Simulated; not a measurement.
Consider the ligand exchange at a B–C bond: `B[CH](Cl)[Zn][F]` + `OB[SiH3]` → `BOB[SiH3]` + `[F][Zn][CH2]Cl`.

Computed with an electronic-structure code on PBE0-D4/def2-TZVP structures; ΔE is electronic, products minus reactants. CCSD(T)/CBS adds triple-zeta CCSD(T) − MP2 to the extrapolated MP2 energy (def2 sets, frozen cores). DFT in def2-TZVPP. Scalar relativity is left out up to krypton. One conformer a species, not always the lowest.

`B[CH](Cl)[Zn][F]`:

Cartesian coordinates in Å:
```
B 0.942 0.591 0.310
C 0.413 -0.765 -0.010
Cl 0.593 -1.538 -1.590
Zn -1.362 0.185 -0.103
F -3.001 0.766 -0.272
H 0.849 0.946 1.454
H 1.319 1.340 -0.542
H 0.248 -1.526 0.752
```

`OB[SiH3]`:

Z-matrix (Å, degrees):
```
Si
B 1 2.027
H 1 1.492 2 109.6
H 1 1.488 2 113.7 3 -121.5
H 1 1.492 2 109.6 3 117.0
O 2 1.350 1 119.4 3 121.3
H 2 1.206 1 121.4 3 -58.6
H 6 0.962 2 113.7 1 -180.0
```

`BOB[SiH3]`:

Cartesian coordinates in Å:
```
B -0.895 -0.994 1.915
O -0.306 -0.821 0.694
B -0.067 0.392 0.108
Si 0.816 0.497 -1.715
H -1.237 -0.034 2.548
H -1.042 -2.116 2.300
H -0.397 1.384 0.706
H -0.087 1.223 -2.654
H 1.147 -0.830 -2.299
H 2.069 1.298 -1.603
```

`[F][Zn][CH2]Cl`:

```xyz
6

F     2.135    1.030   -1.800
Zn    0.930    0.357   -0.728
C    -0.415   -0.361    0.448
Cl   -1.797    0.777    0.512
H    -0.051   -0.485    1.467
H    -0.801   -1.319    0.101
```

```tsv
level	ΔE (eV)
PBE-D4	-0.44
ωB97X-V	-0.68
B2PLYP	-0.69
r2SCAN	-0.53
MP2/def2-TZVPP	-0.61
SCS-MP2/def2-TZVPP	-0.69
CCSD/def2-TZVPP	-0.69
MP2/def2-QZVPP	-0.62
```

What does CCSD(T)/CBS give? (Estimate.)

The program gave: -0.63 eV. The listed levels differ from it by 0.19, -0.05, -0.06, 0.10, 0.02, -0.06, -0.06, 0.01 eV.

Largest T1 diagnostic among the species: 0.015.

The D4 term adds +0.04 eV with B3LYP and +0.02 eV with PBE0; it sums over pairs of atoms, weighted by their polarisabilities, and B3LYP, whose exchange is more repulsive, gets the larger term. From PBE to PBE0 (25 % exact exchange), in def2-TZVPP and without D4, ΔE moves by −0.08 eV.

B3LYP here is the variant with VWN-RPA as its local correlation; programs differ in this.

CCSD(T)/CBS has its own doubt, a few kJ/mol, so smaller differences from it don't rank the levels.

Wall-clock times of runs on species here (6 to 10 atoms): PBE-D4/def2-TZVPP single point (4 runs), 1.8 to 2.9 s each on 2 to 4 threads; PBE0-D4/def2-TZVPP single point (4 runs), 1.9 to 3.2 s each on 2 to 4 threads; wB97X-V/def2-TZVPP single point (4 runs), 5.5 to 9.5 s each on 2 to 4 threads; PBE0-D4/def2-TZVP relaxation (4 runs), 14 to 62 s each on 2 to 4 threads; CCSD(T)/def2-TZVPP single point (2 runs), 23 to 78 s each on 2 threads; PBE0-D4/def2-TZVP vibrational analysis (3 runs), 57 s to 2.1 min each on 2 to 4 threads. They ran on Arm Neoverse V1 or Arm Neoverse V2. The hosts were shared, and the program was a development build.
